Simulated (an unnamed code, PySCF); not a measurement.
Reaction R1 + R2 → P1 + P2, each structure at its B3LYP-D3(BJ)/def2-TZVP stationary point, reached from a drawn start (curvature not checked).
R1, Br4ORe (SMILES [O]=[Re]([Br])([Br])([Br])[Br]) (charge 0, multiplicity 2):
```xyz
6

Re     0.166    -0.001     0.000
Br    -0.497     0.009     2.363
Br    -0.500    -0.003    -2.363
O      1.829    -0.011    -0.001
Br    -0.486     2.366    -0.006
Br    -0.513    -2.360     0.006
```
P1, Br3ORe (SMILES [O]=[Re]([Br])([Br])[Br]) (charge 0, multiplicity 3):
| atom | x (Å) | y (Å) | z (Å) |
|---|---|---|---|
| Re | 0.1462 | 0.1448 | 0.1465 |
| O | 1.1201 | 1.1066 | 1.1212 |
| Br | 1.3677 | -1.3248 | -1.3188 |
| Br | -1.3059 | 1.3881 | -1.3175 |
| Br | -1.3282 | -1.3147 | 1.3687 |
P2, Br2O2Re (SMILES [O]=[Re](=[O])([Br])[Br]) (charge 0, multiplicity 2):
```csv
atom,x (Å),y (Å),z (Å)
Re,0.2816,-0.0022,0.0002
O,1.1777,1.0113,1.0264
O,1.1640,-1.0297,-1.0240
Br,-1.3004,1.2938,-1.2789
Br,-1.3230,-1.2733,1.2764
```
R2, BrO2Re (SMILES [O]=[Re](=[O])[Br]) (charge 0, multiplicity 3):
```xyz
4

Re     0.1024     0.1755    -0.0033
O      1.8064     0.1113    -0.0202
O     -0.7916     1.6276    -0.0122
Br    -1.1172    -1.9144     0.0358
```

```
level                                                reaction energy (kJ/mol)  cost
---------------------------------------------------  ------------------------  ----
HF/def2-QZVPP                                                          -139.3     -
BLYP-D3(BJ)/def2-TZVPP                                                 -115.7    ×1
BLYP-D4/def2-TZVPP                                                     -115.8    ×1
r2SCAN/def2-TZVPP                                                      -115.2    ×1
B3LYP/def2-TZVPP                                                       -129.3    ×1
B3LYP-D3(BJ)/def2-TZVPP                                                -122.3    ×1
PBE0/def2-TZVPP                                                        -121.5    ×1
PBE0-D3(BJ)/def2-TZVPP                                                 -118.4    ×1
M06-2X/def2-TZVPP                                                      -122.7     -
CAM-B3LYP-D3(BJ)/def2-TZVPP                                            -130.5    ×1
wB97M-V/def2-TZVPP                                                     -125.2    ×4
B2PLYP-D4/def2-TZVPP                                                   -118.6    ×3
MP2/def2-SVP                                                           -148.8     -
MP2/CBS(def2-TZVPP, def2-QZVPP) + ΔCCSD(T)/def2-SVP                    -101.5   ×30
```

P less R. No zero-point or thermal terms; open shells are unrestricted; no spin–orbit coupling. The spin states of the d-block species are the ones drawn and need not be the lowest.

Cores are frozen in the correlated methods. In cc and def2 sets filled d and f shells under p-block atoms count as core. CBS: X⁻³ extrapolation of the correlation energy, Hartree–Fock from the larger set.

Doubts at one or more of the structures used: a spin-contaminated determinant (HF/def2-QZVPP, MP2/def2-SVP, MP2/CBS(def2-TZVPP, def2-QZVPP) + ΔCCSD(T)/def2-SVP); T1 above 0.05 (MP2/CBS(def2-TZVPP, def2-QZVPP) + ΔCCSD(T)/def2-SVP).

The values were computed with the unnamed code (Gaussian basis) for Hartree–Fock, density functionals and correlated methods; PySCF for M06-2X and the D3/D4 terms. No computed number here is a measurement. Elements past Kr take the def2 small-core potentials, without spin–orbit coupling.

Costs are rough ratios of core time to PBE/def2-TZVPP (about 2.2 min over the structures, on one shared machine); a dash marks a level with no comparable run of its own.

The unnamed code is a program for electronic structure.
